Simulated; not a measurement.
Isolated molecules relaxed with PBE0-D4/def2-TZVP; ΔE leaves out vibrations. CBS: MP2 limit from def2 TZ/QZ plus the TZ coupled-cluster correction, frozen cores. This one scheme is used for every species, atoms too. DFT in def2-TZVPP. No spin–orbit coupling; open shells (•) take unrestricted orbitals. Spin–orbit coupling would lower the free atoms: a little for B, C, Si.

Consider the atomization: `[SiH3]B1C[SiH]1[SiH3]` → B• + C• + 9 H• + 3 Si•.

```tsv
level	ΔE (kcal/mol)
PBE-D4	1069.0
PBE0	1056.3
```

What does CCSD(T)/CBS give? (Best estimate.)

The calculation gave: +1062.4 kcal/mol. The listed levels differ from it by 6.6, -6.1 kcal/mol.

Largest T1 diagnostic among the species: 0.015.

The D4 term adds +12.9 kcal/mol with B3LYP and +6.9 kcal/mol with PBE0; it sums over pairs of atoms, weighted by their polarisabilities, and B3LYP, whose exchange is more repulsive, gets the larger term. In def2-TZVPP, CCSD(T) changes the Hartree–Fock value by +232.1 kcal/mol (the triples alone add +13.3 kcal/mol) and MP2 changes it by +231.5 kcal/mol; breaking electron pairs costs correlation energy, which Hartree–Fock lacks.

B3LYP here is the variant with VWN-RPA as its local correlation; programs differ in this.

For atomizations the MP2-based limit and the directly extrapolated one differ by several kJ/mol either way, and by 10 to 25 for some Ge, Se and Sn compounds, so smaller differences from it don't rank the levels.

Wall-clock times of runs on species here (14 atoms): PBE-D4/def2-TZVPP single point, 3.2 s; PBE0-D4/def2-TZVPP single point, 4.1 s; PBE0-D4/def2-TZVP relaxation, 47 s; CCSD(T)/def2-TZVPP single point, 13 min. They ran on 4 threads of Arm Neoverse V2. The hosts were shared, and the program was a development build.
